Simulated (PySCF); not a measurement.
Field gradients from PBE0/pcSseg-1 densities (PySCF, non-relativistic) at GFN2-xTB geometries, isolated species, one conformer each; χzz is the principal value of largest magnitude, with Q(14N) = 0.02044 b, Q(17O) = −0.0256 b, Q(33S) = −0.0678 b. GFN2-xTB bond lengths can be off by several hundredths of an ångström, more for odd bonds, and the gradients follow them. The small basis limits the accuracy of the gradients.

These 14N couplings (χzz in MHz, η) are listed in rising order: (-5.803, 0.02); (-5.387, 0.06); (-4.658, 0.02); (-4.299, 0.36); (-3.469, 0.40); (-2.568, 0.54). Assign them to: the silicon-bound nitrogen of `N[Si@H](C[SiH3])C[SiH2][SiH3]`; N8 (pyridine-type nitrogen) in `[CH3:1][O:2][c:3]1[cH:4][cH:5][n:6][n:7][n:8]1`; N6 (pyridine-type nitrogen) in `[CH3:1][O:2][c:3]1[cH:4][n:5][n:6][cH:7][n:8]1`; N8 (pyrrole-type nitrogen) in `[CH3:1][C:2](=[O:3])[c:4]1[cH:5][n:6][n:7][nH:8]1`; the nitrile nitrogen of `C[C@H]1[SiH2]C=C1C#CC#N`; N8 (pyrrole-type nitrogen) in `[F:1][c:2]1[cH:3][cH:4][cH:5][cH:6][c:7]1-[n:8]1[n:9][cH:10][cH:11][n:12]1`.

-5.803 MHz, η 0.02: N6 (pyridine-type nitrogen) in `[CH3:1][O:2][c:3]1[cH:4][n:5][n:6][cH:7][n:8]1`; -5.387 MHz, η 0.06: N8 (pyridine-type nitrogen) in `[CH3:1][O:2][c:3]1[cH:4][cH:5][n:6][n:7][n:8]1`; -4.658 MHz, η 0.02: the nitrile nitrogen of `C[C@H]1[SiH2]C=C1C#CC#N`; -4.299 MHz, η 0.36: the silicon-bound nitrogen of `N[Si@H](C[SiH3])C[SiH2][SiH3]`; -3.469 MHz, η 0.40: N8 (pyrrole-type nitrogen) in `[F:1][c:2]1[cH:3][cH:4][cH:5][cH:6][c:7]1-[n:8]1[n:9][cH:10][cH:11][n:12]1`; -2.568 MHz, η 0.54: N8 (pyrrole-type nitrogen) in `[CH3:1][C:2](=[O:3])[c:4]1[cH:5][n:6][n:7][nH:8]1`.

These 17O couplings (χzz in MHz, η) are listed in rising order: (-10.83, 0.48); (-10.16, 0.29); (-7.899, 0.05); (-4.510, 0.27); (9.375, 0.02); (11.83, 0.39). Assign them to: the ketone oxygen of `CC(=O)c1cnn(C)c1Cl`; the aryl ether oxygen of `COc1cnncn1`; O4 (ester carbonyl oxygen) in `[CH3:1][O:2][C:3](=[O:4])[c:5]1[p:6][cH:7][cH:8][n:9]1[CH3:10]`; O3 (phosphoryl oxygen) in `[CH3:1][P@:2](=[O:3])([OH:4])[c:5]1[cH:6][cH:7][cH:8][cH:9][n:10]1`; the sulfonyl oxygen of `CCS(=O)(=O)C/C=N\C`; the alkoxide oxygen of `CC(C)([O-])c1ccncc1`.

-10.83 MHz, η 0.48: the aryl ether oxygen of `COc1cnncn1`; -10.16 MHz, η 0.29: the alkoxide oxygen of `CC(C)([O-])c1ccncc1`; -7.899 MHz, η 0.05: the sulfonyl oxygen of `CCS(=O)(=O)C/C=N\C`; -4.510 MHz, η 0.27: O3 (phosphoryl oxygen) in `[CH3:1][P@:2](=[O:3])([OH:4])[c:5]1[cH:6][cH:7][cH:8][cH:9][n:10]1`; 9.375 MHz, η 0.02: O4 (ester carbonyl oxygen) in `[CH3:1][O:2][C:3](=[O:4])[c:5]1[p:6][cH:7][cH:8][n:9]1[CH3:10]`; 11.83 MHz, η 0.39: the ketone oxygen of `CC(=O)c1cnn(C)c1Cl`.

Question: Rank these 33S sites by the size of the quadrupole coupling, smallest first.
A. The sulfonyl sulfur of `CCS(=O)(=O)C/C=N\C`
B. The sulfide sulfur of `CSC1([Si](C)(N)N)CC1`
C. The sulfide sulfur of `CSC[Si@@]1(N)CCN1C`

Answer: A (3.345 MHz), B (47.37 MHz), C (49.90 MHz).

All sites together:

| nucleus | site | Vzz (au) | η | χzz (MHz) |
| --- | --- | --- | --- | --- |
| 14N | the silicon-bound nitrogen of N[Si@H](C[SiH3])C[SiH2][SiH3] | -0.895 | 0.36 | -4.299 |
| 14N | N8 (pyridine-type nitrogen) in [CH3:1][O:2][c:3]1[cH:4][cH:5][n:6][n:7][n:8]1 | -1.122 | 0.06 | -5.387 |
| 14N | N6 (pyridine-type nitrogen) in [CH3:1][O:2][c:3]1[cH:4][n:5][n:6][cH:7][n:8]1 | -1.208 | 0.02 | -5.803 |
| 14N | N8 (pyrrole-type nitrogen) in [CH3:1][C:2](=[O:3])[c:4]1[cH:5][n:6][n:7][nH:8]1 | -0.535 | 0.54 | -2.568 |
| 14N | the nitrile nitrogen of C[C@H]1[SiH2]C=C1C#CC#N | -0.970 | 0.02 | -4.658 |
| 14N | N8 (pyrrole-type nitrogen) in [F:1][c:2]1[cH:3][cH:4][cH:5][cH:6][c:7]1-[n:8]1[n:9][cH:10][cH:11][n:12]1 | -0.722 | 0.40 | -3.469 |
| 17O | the ketone oxygen of CC(=O)c1cnn(C)c1Cl | -1.966 | 0.39 | 11.83 |
| 17O | the aryl ether oxygen of COc1cnncn1 | 1.800 | 0.48 | -10.83 |
| 17O | O4 (ester carbonyl oxygen) in [CH3:1][O:2][C:3](=[O:4])[c:5]1[p:6][cH:7][cH:8][n:9]1[CH3:10] | -1.559 | 0.02 | 9.375 |
| 17O | O3 (phosphoryl oxygen) in [CH3:1][P@:2](=[O:3])([OH:4])[c:5]1[cH:6][cH:7][cH:8][cH:9][n:10]1 | 0.750 | 0.27 | -4.510 |
| 17O | the sulfonyl oxygen of CCS(=O)(=O)C/C=N\C | 1.313 | 0.05 | -7.899 |
| 17O | the alkoxide oxygen of CC(C)([O-])c1ccncc1 | 1.689 | 0.29 | -10.16 |
| 33S | the sulfide sulfur of CSC[Si@@]1(N)CCN1C | -3.132 | 0.62 | 49.90 |
| 33S | the sulfide sulfur of CSC1([Si](C)(N)N)CC1 | -2.974 | 0.62 | 47.37 |
| 33S | the sulfonyl sulfur of CCS(=O)(=O)C/C=N\C | 0.210 | 0.37 | -3.345 |

Run times: 13 timed runs behind this (PBE0/pcSseg-1 NMR shielding; inputs of 13 to 23 atoms) needed 32 s to 1.9 min of wall time each (median 51 s), on one thread of various Arm Neoverse and Intel Xeon processors (where recorded). Some hosts were shared with other jobs.
